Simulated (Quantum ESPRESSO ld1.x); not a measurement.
Initial-state core-level shifts of the neptunium ion Np+ when its valence configuration changes from [Rn] 5f4 6d1 7s1. Calculated with ld1.x of Quantum ESPRESSO 7.5: Dirac Kohn-Sham, relativistic LDA (MacDonald-Vosko exchange, VWN5 correlation), spin-unpolarised, spherical densities, point nucleus; open shells are shared between the two j in proportion to 2j + 1. Shifts are changes of the shell-averaged eigenvalues in eV (positive: less bound).

valence                  3s      3d      4d      6p
5f3 6d1 7s2          -6.634  -6.618  -6.547  -3.658
5f4 7s1 7p1          -2.667  -2.674  -2.666  -2.560
5f5 7s1              +4.476  +4.457  +4.432  +2.224
5f4 6d2              +1.186  +1.193  +1.186  +1.156
5f5 6d1              +5.444  +5.431  +5.402  +3.246
5f4 6d1 7s0.5 7p0.5  -0.667  -0.667  -0.668  -0.657
5f4 7s2              -1.324  -1.332  -1.322  -1.259
5f4.5 6d0.5 7s1      +2.335  +2.325  +2.309  +1.132
5f4.5 6d1 7s0.5      +2.893  +2.887  +2.867  +1.692

Cost: 10 timed runs behind this needed 1.3 to 2.9 s of wall time each (median 2.2 s), on one thread (processor not recorded).
